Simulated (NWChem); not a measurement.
Molecule: AlNH6O; SMILES of its parts N.[AlH2][OH]

```xyz
9

Al    -0.7077     0.2663     0.0000
H     -1.5209     0.1684     1.3927
H     -1.5209     0.1684    -1.3927
O      0.8045     1.1803     0.0000
H      0.8350     2.1484     0.0000
N      0.4213    -1.4616     0.0000
H      0.3264    -2.0559    -0.8340
H      0.3264    -2.0559     0.8340
H      1.3684    -1.0465     0.0000
```
Atoms are numbered in this order, from 1.

Program: NWChem. Medium grid unless said otherwise, to which SCAN and Minnesota functionals are sensitive. All runs use the structure optimised with PBE-D3(BJ)/def2-SVP.

Question: What does the run give for MN15-L/def2-SVP? Quantities: highest occupied level (eV); orbital gap (eV); dipole (D).

Answer: highest occupied level (eV): -6.02
orbital gap (eV): 6.14
dipole (D): 4.12
